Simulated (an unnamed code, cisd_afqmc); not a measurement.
Species: Al, charge 0, doublet.

Total energies in def2-TZVPPD, 3 correlated electrons, 5 frozen orbitals. Open shells are spin-unrestricted; no spin-orbit coupling. Correlated methods leave the cores frozen. No relativity. AFQMC/CISD: phaseless, guided by CISD from CCSD amplitudes; bars are statistical, one sigma. Outlying blocks are dropped, and bars are widened where a walk drifts. Over all cases where full CI ran beside it in this data, AFQMC minus full CI had a median of +0.1 mEh and passed +0.4 mEh in a tenth of the cases. Full CI freezes restricted core orbitals and the other rows unrestricted ones, which leaves a small offset even where coupled cluster is exact.

```csv
method,program,energy (Eh),error against FCI (mEh)
HF,unnamed code,-241.87445,52.49
MP2,unnamed code,-241.91017,16.77
CCSD,unnamed code,-241.92532,1.62
CCSD(T),unnamed code,-241.92648,0.46
CCSDT,unnamed code,-241.92696,-0.02
AFQMC/CISD,cisd_afqmc,-241.9268 ± 0.0001,0.1 ± 0.1
FCI,unnamed code,-241.92694,0.00
```

The unnamed code is an electronic-structure program.
